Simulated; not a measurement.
Reactions of `[F][Zn][BH][SiH3]`.

Gas-phase electronic energies from the program, PBE0-D4/def2-TZVP geometries. CCSD(T)/CBS is the MP2 limit (def2-TZVPP, def2-QZVPP) plus CCSD(T) − MP2 in def2-TZVPP, frozen cores. This one scheme is used for every species. Functionals use def2-TZVPP. B3LYP here is the variant with VWN-RPA as its local correlation; programs differ in this. Scalar relativity is left out up to krypton. Each species was taken in one conformer, which may not be the lowest. Close contacts that the SMILES don't draw, and that count in the energies: H···B 1.28 Å in `B[SiH2]CB[SiH3]`.

| reaction | CCSD(T)/CBS(def2) (kcal/mol) |
| --- | --- |
| `[F][Zn][BH][SiH3]` + `[SiH3]OCS` → `[F][Zn][CH2]S` + `[SiH3]BO[SiH3]` | ? |
| `[F][Zn][BH][SiH3]` + CH₃OH → `COB[SiH3]` + `[F][ZnH]` | -35.8 |
| `[F][Zn][BH][SiH3]` + `OC1=CC1` → `[SiH3]OC1=CC1` + `[BH2][Zn][F]` | -21.7 |
| `[F][Zn][BH][SiH3]` + `ClC1C=C1` → `[SiH3]C1=CC1Cl` + `[BH2][Zn][F]` | -7.7 |
| `[F][Zn][BH][SiH3]` + `C[SiH](F)PN` → `N[PH][Zn][F]` + `C[SiH](F)B[SiH3]` | 0.3 |
| `[F][Zn][BH][SiH3]` + `BO` → `OBB[SiH3]` + `[F][ZnH]` | 3.0 |
| `[F][Zn][BH][SiH3]` + `BOC(F)Cl` → `[F][Zn][Cl]` + `BOC(F)B[SiH3]` | ? |
| `[F][Zn][BH][SiH3]` + `B[SiH2]COC` → `B[SiH2]CB[SiH3]` + `C[O][Zn][F]` | -43.4 |
| `[F][Zn][BH][SiH3]` + `C[SiH2]O` → `C[SiH2]OB[SiH3]` + `[F][ZnH]` | -32.9 |
| `[F][Zn][BH][SiH3]` + `BO` → `[BH2][Zn][F]` + `OB[SiH3]` | ? |

Task: Fill in the missing values. (An estimate is asked.)

Result: Computed: `[F][Zn][BH][SiH3]` + `[SiH3]OCS` → `[F][Zn][CH2]S` + `[SiH3]BO[SiH3]`: -48.9 kcal/mol; `[F][Zn][BH][SiH3]` + `BOC(F)Cl` → `[F][Zn][Cl]` + `BOC(F)B[SiH3]`: -38.0 kcal/mol; `[F][Zn][BH][SiH3]` + `BO` → `[BH2][Zn][F]` + `OB[SiH3]`: +3.8 kcal/mol.

Largest T1 diagnostic: 0.018, for `[F][ZnH]`.

Wall-clock times of runs on species here (3 to 15 atoms): PBE0-D4/def2-TZVPP single point (26 runs), 0.65 to 9.6 s each on 2 to 4 threads; PBE0-D4/def2-TZVP relaxation (26 runs), 3.9 s to 6.3 min each on 2 to 4 threads; CCSD(T)/def2-QZVPP single point (3 runs), 12 to 87 s each on 2 threads, plus one NVIDIA H100 GPU for one of the runs; PBE0-D4/def2-TZVP vibrational analysis (19 runs), 9.5 s to 3.1 min each on 2 to 4 threads. They ran on various AMD EPYC, Arm Neoverse and Intel Xeon processors (where recorded). Some hosts and some GPUs were shared, and the program was a development build.
